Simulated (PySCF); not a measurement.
# Relaxing a trial structure of C2GeO

The starting geometry of this gas-phase singlet was optimised with GFN2-xTB.

```yaml
atoms:
  - { symbol: C, position_ang: [-0.6480, -0.4510, 0.7923] }
  - { symbol: C, position_ang: [0.1439, -1.3512, 0.3568] }
  - { symbol: Ge, position_ang: [0.9806, 0.2188, -0.5061] }
  - { symbol: O, position_ang: [1.1858, -1.7078, -0.3492] }
```

Q: Predict what becomes of its bonds when it is optimised with PBE0-D3(BJ)/def2-SVP.

A: 2 bonds break, leaving `O=C=[C]=[Ge]`. Distances that change by over a tenth: C1–Ge3 (2.19 → 1.75 Å), C2–O4 (1.31 → 1.16 Å). Contacts that open: C2–Ge3 (1.98 → 3.05 Å), Ge3–O4 (1.94 → 4.21 Å).

The energy falls by 2.68 eV over 20 steps:

| step | E − E(last) (eV) |
| --- | --- |
| 1 | 2.678 |
| 3 | 2.357 |
| 5 | 1.593 |
| 7 | 0.723 |
| 9 | 0.461 |
| 12 | 0.101 |
| 14 | 0.046 |
| 16 | 0.007 |
| 18 | 0.000 |
| 20 | 0.000 |

Final geometry (Å):

```xyz
4

C     0.3389   -0.3137    0.0432
C     0.5160   -1.5971    0.1258
Ge    0.0991    1.4159   -0.0685
O     0.6747   -2.7479    0.1999
```

No frequencies were run, so the end isn't proven a minimum. Run with PySCF 2.14.0, 2.7 min on 2 threads of Intel(R) Xeon(R) Processor @ 2.50GHz (Skylake/Cascade Lake) (shared host).
